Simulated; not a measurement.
One elementary step

Start structure (C₂H₁₀F₂Si, closed shell), relaxed at PBE0-D4/def2-TZVP:

```json
{"atom": "Si1", "x (Å)": "-1.4394", "y (Å)": "0.0396", "z (Å)": "-0.7377"}
{"atom": "C2", "x (Å)": "0.0894", "y (Å)": "-1.0613", "z (Å)": "-0.7670"}
{"atom": "H3", "x (Å)": "-2.6461", "y (Å)": "-0.8265", "z (Å)": "-0.6218"}
{"atom": "H4", "x (Å)": "-1.5172", "y (Å)": "0.7605", "z (Å)": "-2.0381"}
{"atom": "C5", "x (Å)": "-1.3457", "y (Å)": "1.2405", "z (Å)": "0.6859"}
{"atom": "H6", "x (Å)": "2.6197", "y (Å)": "0.4951", "z (Å)": "0.9651"}
{"atom": "F7", "x (Å)": "2.2803", "y (Å)": "1.3584", "z (Å)": "0.8817"}
{"atom": "H8", "x (Å)": "2.0064", "y (Å)": "-1.4209", "z (Å)": "0.2349"}
{"atom": "F9", "x (Å)": "2.7661", "y (Å)": "-1.2462", "z (Å)": "0.7490"}
{"atom": "H10", "x (Å)": "0.9568", "y (Å)": "-0.4134", "z (Å)": "-0.9307"}
{"atom": "H11", "x (Å)": "0.1549", "y (Å)": "-1.5870", "z (Å)": "0.1931"}
{"atom": "H12", "x (Å)": "0.0468", "y (Å)": "-1.8019", "z (Å)": "-1.5671"}
{"atom": "H13", "x (Å)": "-2.1810", "y (Å)": "1.9438", "z (Å)": "0.6612"}
{"atom": "H14", "x (Å)": "-0.4122", "y (Å)": "1.8074", "z (Å)": "0.6497"}
{"atom": "H15", "x (Å)": "-1.3788", "y (Å)": "0.7119", "z (Å)": "1.6419"}
```

The step: C₂H₈Si (C[SiH2]C) + HF + HF → CH₅FSi ([CH3][SiH2][F]) + CH₄ + HF; bonds formed: Si1–F7, C2–H8, H6–F9; bonds broken: Si1–C2, H6–F7, H8–F9. Program: an electronic-structure code. Basis: def2-TZVPP and def2-QZVPP. Cores are frozen in the correlated methods. Extrapolation: Hartree–Fock as exp(−7.88 √X), correlation as X^−2.97. Energies below are by CCSD(T) at an estimated basis limit (MP2 extrapolated from triple and quadruple zeta, plus CCSD(T) − MP2 in triple zeta).

What are the electronic barrier and the energy of the step, from the start structure to the end structure? (To be estimated.)

By the calculation: Barrier 1.860 eV; step energy -1.440 eV (downhill); reverse barrier, their difference, 3.301 eV. Barrier and step energy count from the start structure, the reverse barrier from the end structure.

The saddle point: One imaginary mode of 1007i cm⁻¹.
```
  pair  start (Å)  saddle (Å)  end (Å)
Si1–F7       4.27        2.18     1.63
 C2–H8       2.19        1.27     1.09
 H6–F9       1.76        1.20     0.93
Si1–C2       1.88        2.09     3.94
 H6–F7       0.93        1.08     1.75
 H8–F9       0.93        1.32     2.67
```

Zero-point energy (harmonic, PBE0-D4): ZPE is 3.104 eV at the start and 3.042 eV at the saddle, so the barrier goes from 1.860 to 1.799 eV.

No T1 diagnostic of these runs exceeds 0.012.

Labels in which every atom is bracketed show which atoms are joined, not bond orders.

For scale, one of the runs: CCSD(T)/def2-TZVPP, 306 basis functions, launched by `dft run in.yaml --threads 8 --pin off --events-out ev --progress --plain --max-ram 19148MiB`. Time: 4.4 min of wall clock on 8 CPU threads of an Intel Xeon; the host was shared. Peak host memory: 11 GiB.
